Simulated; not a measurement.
Task: Coherent X-ray form factor from a spherical all-electron density. All-electron calculation, scalar-relativistic Kohn-Sham, exchange-only LDA, spin-polarised, spherical densities, point nucleus. Program: a radial shooting solver on a logarithmic mesh with Libxc functionals.

| sin(theta)/lambda (1/angstrom) | f0 (electrons) |
|---|---|
| 0.05 | 78.575 |
| 0.1 | 77.332 |
| 0.15 | 75.367 |
| 0.2 | 72.819 |
| 0.25 | 69.853 |
| 0.3 | 66.634 |
| 0.4 | 60.014 |
| 0.5 | 53.816 |
| 0.6 | 48.423 |
| 0.8 | 40.046 |
| 1 | 33.870 |
| 1.25 | 27.775 |
| 1.5 | 22.934 |
| 2 | 16.771 |

The species is in the configuration that NIST lists as its ground one. Which atom or ion scatters so?

Result: The actinium ion Ac10+, [Xe] 4f14 5d10 6s1. Extrapolating in s^2 from the first two rows gives f0(0) = 79.0, near the electron count 79; among species with that count, the fall with angle is slower the higher Z, and the table is that of Z = 89; from so few rows the species is fixed only to a neighbour or two.

Run time: the calculation behind this took 0.33 s of wall time on one thread (processor not recorded).
